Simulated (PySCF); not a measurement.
[Cr(NCS)6]3-: Cr(III) (d3), charge -3. The structure is a PBE0-D3(BJ)/def2-SVP, IEF-PCM water geometry optimised for multiplicity 4; coordination octahedral, point group C1, metal–donor distances 1.99 Å.

```
19

Cr    0.0000    0.0000    0.0000
N    -0.0002    0.0025    1.9905
C     0.0161    0.0304    3.1680
S     0.0365    0.0663    4.7884
N     0.0004    0.0006   -1.9903
C     0.0084    0.0027   -3.1682
S     0.0184    0.0054   -4.7891
N     1.9900    0.0008   -0.0021
C     3.1671    0.0235   -0.0419
S     4.7868    0.0526   -0.0930
N    -1.9909    0.0015   -0.0015
C    -3.1685    0.0249    0.0038
S    -4.7892    0.0549    0.0105
N    -0.0022    1.9901    0.0011
C    -0.0162    3.1678    0.0168
S    -0.0346    4.7885    0.0369
N    -0.0014   -1.9908   -0.0008
C    -0.0059   -3.1687   -0.0103
S    -0.0121   -4.7895   -0.0227
```

Method (PySCF 2.14, density fitting): CASSCF(3,5) with orbitals averaged over all microstates of the shell, strongly contracted NEVPT2 on the averaged canonical orbitals; basis x2c-TZVPall on the metal, x2c-SVPall elsewhere; spin-free X2C; IEF-PCM water; spin-orbit coupling by state interaction with the mean-field operator over all roots.

Problem. What is the ground state?

Solution. 4A2g-like (S = 3/2, orbital degeneracy 1), with 3.0 electrons in the lower (t2g-type) set and 0.0 in the upper (eg-type) set, by NEVPT2.

Problem. List the excited states of the same spin.

Solution. By NEVPT2, the lowest six: 4T2g-like at 21174 cm⁻¹ (472 nm); 4T2g-like at 21176 cm⁻¹ (472 nm); 4T2g-like at 21177 cm⁻¹ (472 nm); 4T1g-like at 29579 cm⁻¹ (338 nm); 4T1g-like at 29581 cm⁻¹ (338 nm); 4T1g-like at 29582 cm⁻¹ (338 nm). The strongest, at 21174 cm⁻¹, has f = 4.9e-07.

Problem. Which is the lowest state of another spin?

Solution. 2Eg-like at 16634 cm⁻¹ by NEVPT2; CASSCF alone puts it at 18469 cm⁻¹ above the same ground state.

Problem. Give the fitted ligand-field and repulsion parameters.

Solution. At CASSCF level (the NEVPT2 levels don't fit a ligand-field model well): orbital energies 0, 1, 2, 17952, 17956 cm⁻¹; 10Dq = 17953 cm⁻¹ (difference of the means of the two sets); B = 1003 cm⁻¹; C = 3768 cm⁻¹; B over its free-ion value at the same level 0.868; rms of the fit 124 cm⁻¹; ζ = 256 cm⁻¹ (free ion 278).

Problem. What are the magnetic parameters?

Solution. The ground multiplet follows a spin Hamiltonian with S = 3/2, g = 1.975, 1.975, 1.975, D = 0 (spin-orbit part alone); the lowest levels hold 100 % of the spin-free ground state. μeff is 3.85 μB at 300 K and 3.83 μB at 10 K; the spin-only value is 3.88 μB.

NEVPT2 lifts 4T2g-like from 17906 to 21174 cm⁻¹; on the d shell alone it tends to overshoot states that fill the eg-type orbitals. NEVPT2 on the d shell alone tends to put d–d bands too high for such charged or covalently bound ions.

The job took 2.4 min on one thread of Arm Neoverse V2 (shared host), with 324 basis functions and a peak of 1.3 GiB, launched as `OMP_NUM_THREADS=1 python lf_run.py task.json out`.
